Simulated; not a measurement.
Species: the einsteinium ion Es0.5+. Configuration: [Hg] 5f11 6p(1/2: 2, 3/2: 3.5) 7s2 (fractional occupations, a model configuration). Method: Dirac Kohn-Sham, PBE, spin-unpolarised, spherical densities, point nucleus; open shells fill j = l - 1/2 first; computed with a radial shooting solver on a logarithmic mesh with Libxc functionals.

X-ray form factor f0, the Fourier transform of the density (f0(0) = 98.5):

sin(theta)/lambda (1/angstrom)  f0 (electrons)
0.05                                    97.086
0.1                                     93.556
0.15                                    89.101
0.2                                     84.377
0.25                                    79.635
0.3                                     75.032
0.4                                     66.692
0.5                                     59.762
0.6                                     54.074
0.8                                     45.312
1                                       38.815
1.25                                    32.576
1.5                                     27.546
2                                       20.037

Time and hardware: the run behind this took 0.26 s of wall time on one thread (processor not recorded).
